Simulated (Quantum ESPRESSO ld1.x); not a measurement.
Es, configuration [Rn] 5f10 6d1 7s2 (not the ground configuration). Calculated with ld1.x of Quantum ESPRESSO 7.5: Dirac Kohn-Sham, PBE, spin-unpolarised, spherical densities, point nucleus; open shells fill j = l - 1/2 first.

X-ray form factor f0, the Fourier transform of the density (f0(0) = 99):

| sin(theta)/lambda (1/angstrom) | f0 (electrons) |
|---|---|
| 0.05 | 97.400 |
| 0.1 | 93.580 |
| 0.15 | 88.971 |
| 0.2 | 84.198 |
| 0.25 | 79.456 |
| 0.3 | 74.878 |
| 0.4 | 66.617 |
| 0.5 | 59.759 |
| 0.6 | 54.113 |
| 0.8 | 45.352 |
| 1 | 38.819 |
| 1.25 | 32.560 |
| 1.5 | 27.535 |
| 2 | 20.040 |

Timing: the calculation behind this took 0.97 s (wall time) on one thread (processor not recorded).
